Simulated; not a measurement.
Method: frozen-core CCSD(T)/cc-pVTZ // B3LYP-D3(BJ)/def2-TZVP. The geometry is that of the parent before the electron was removed.

Input:
```yaml
crystal:
  periodic: [false, false, false]
  atoms:
    - { symbol: B, position_ang: [0.117188, -1.713195, -0.334438] }
    - { symbol: B, position_ang: [-0.944007, -0.67198, 0.271657] }
    - { symbol: N, position_ang: [-0.604942, 0.641405, 0.03797] }
    - { symbol: B, position_ang: [0.662397, -0.087116, 0.109583] }
    - { symbol: H, position_ang: [-0.981678, 1.490037, -0.357384] }
    - { symbol: H, position_ang: [1.751041, 0.340848, 0.272612] }
basis:
  gaussian: { orbitals: cc-pVTZ }
correlation:
  method: ccsd_t
total_charge: 1
magnetization:
  spin_polarized: true
  initial_magnetization: 1
```

Output:

```
WARN dft: RAYON_NUM_THREADS=2 ignored (pool sized by the plan → 2); use --threads N
Functional definition: HF
868 factors; integrals over basis functions are off by at most 1.1e-3 eV
mean field evaluation 1: about -3510.0425 eV, gradient 3.9e1 eV
mean field evaluation 2: about -3510.0441 eV, gradient 3.9e1 eV
mean field evaluation 4: about -3518.0107 eV, gradient 4.7e0 eV
mean field evaluation 8: about -3518.5788 eV, gradient 5.4e-1 eV
mean field evaluation 16: about -3518.6276 eV, gradient 7.3e-5 eV
mean field evaluation 32: about -3518.6267 eV, gradient 8.6e-2 eV
mean field evaluation 64: about -3518.6252 eV, gradient 2.2e-1 eV
mean field evaluation 96: about -3516.8046 eV, gradient 1.5e-1 eV
mean field evaluation 128: about -3516.8529 eV, gradient 1.4e-2 eV
mean field evaluation 160: about -3516.1364 eV, gradient 5.3e-4 eV
mean field evaluation 192: about -3516.1001 eV, gradient 1.8e-3 eV
mean field evaluation 224: about -3515.4221 eV, gradient 2.6e0 eV
mean field evaluation 256: about -3515.9263 eV, gradient 3.2e-1 eV
mean field -3518.62759902 eV, -129.3071792524 hartree, gradient 2.0e-6 eV, S^2 0.883628; 11 other end points of the search recorded, 0 dependent functions left out
determinant -3518.62759902 eV, -129.3071792524 hartree, with singles and doubles -3531.16694800 eV, -129.7679918281 hartree
determinant -3516.85290950 eV, -129.2419606156 hartree, with singles and doubles -3529.14793005 eV, -129.6937942871 hartree
determinant -3516.80563807 eV, -129.2402234225 hartree, with singles and doubles -3528.78169759 eV, -129.6803354923 hartree
determinant -3516.13639828 eV, -129.2156293139 hartree, with singles and doubles -3528.74425482 eV, -129.6789594958 hartree
determinant -3516.10007788 eV, -129.2142945638 hartree, with singles and doubles -3529.13590323 eV, -129.6933523094 hartree
4 core orbitals not correlated
reference -3518.62759902 eV, -129.3071792524 hartree; 8, 7 occupied and 136, 137 virtual orbitals, 868 factors
second order -11.60991922 eV of doubles, -0.00000000 eV of singles
cycle   1  -12.35769403 eV  change   -8.6e-1 eV  update   2.6e-2
cycle   2  -12.39739675 eV  change   -4.0e-2 eV  update   7.4e-3
cycle   3  -12.39511345 eV  change    2.3e-3 eV  update   4.3e-3
cycle   4  -12.40047655 eV  change   -5.4e-3 eV  update   2.7e-3
cycle   5  -12.40354070 eV  change   -3.1e-3 eV  update   1.6e-3
cycle   6  -12.40489581 eV  change   -1.4e-3 eV  update   7.2e-4
cycle   7  -12.40540860 eV  change   -5.1e-4 eV  update   3.3e-4
cycle   8  -12.40554575 eV  change   -1.4e-4 eV  update   2.0e-4
cycle   9  -12.40539812 eV  change    1.5e-4 eV  update   1.1e-4
cycle  10  -12.40537039 eV  change    2.8e-5 eV  update   5.8e-5
cycle  11  -12.40536164 eV  change    8.8e-6 eV  update   2.8e-5
cycle  12  -12.40535231 eV  change    9.3e-6 eV  update   1.4e-5
perturbative correction -0.66713529 eV, -0.0245167696 hartree
Total energy: -3531.70008661 eV, -129.7875843107 hartree
```

Cost: very roughly 4 core-minutes.
